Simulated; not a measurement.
The numbers below are computed, except where a source is named.
The americium ion Am8+, configuration [Hg] 5f3 6p4. Level of theory: Dirac Kohn-Sham, LDA (Slater exchange, Perdew-Wang correlation), spin-unpolarised, spherical densities, point nucleus; open shells fill j = l - 1/2 first (a radial shooting solver on a logarithmic mesh with Libxc functionals).

Normalised radial functions P(r) = r R(r) (large component), r in bohr:

```
   r/bohr * 5d5/2, o 6p1/2 (the largest magnitude, 1.29, reaches the edge; | marks zero, & curves that meet)
0.0009424                             &
 0.001257                             &
  0.00169                             *o
 0.002254                             *o
 0.003006                             *o
 0.004009                             *o
 0.005348                             * o
 0.007132                             * o
 0.009513                             *  o
  0.01269                             *  o
  0.01706                             |*  o
  0.02275                             | * o
  0.03035                             |  *o
  0.04047                             | o  *
  0.05398                            o|       *
    0.072                        o    |         *
  0.09603                       o     |         *
   0.1281                          o  |    *
   0.1722                        *    |   o
   0.2297               *             |       o
   0.3063               *             |   o
   0.4086                      o      *
   0.5449                 o           |                 *
   0.7268                           o |                          *
   0.9694                             |             o       *
    1.293                             |           *         o
    1.738                             |   *           o
    2.318                             |*     o
    3.092                             *o
    4.124                             &
```

5d5/2: eigenvalue -219.93 eV, 2 radial nodes at r = 0.152, 0.411 bohr, <r> = 0.821 bohr, 90 % of the charge inside 1.19 bohr. 6p1/2: eigenvalue -131.39 eV, 4 radial nodes at r = 0.0495, 0.147, 0.340, 0.756 bohr, <r> = 1.38 bohr, 90 % of the charge inside 1.94 bohr.

The calculation behind this took 0.19 s (wall time) on one thread (processor not recorded).
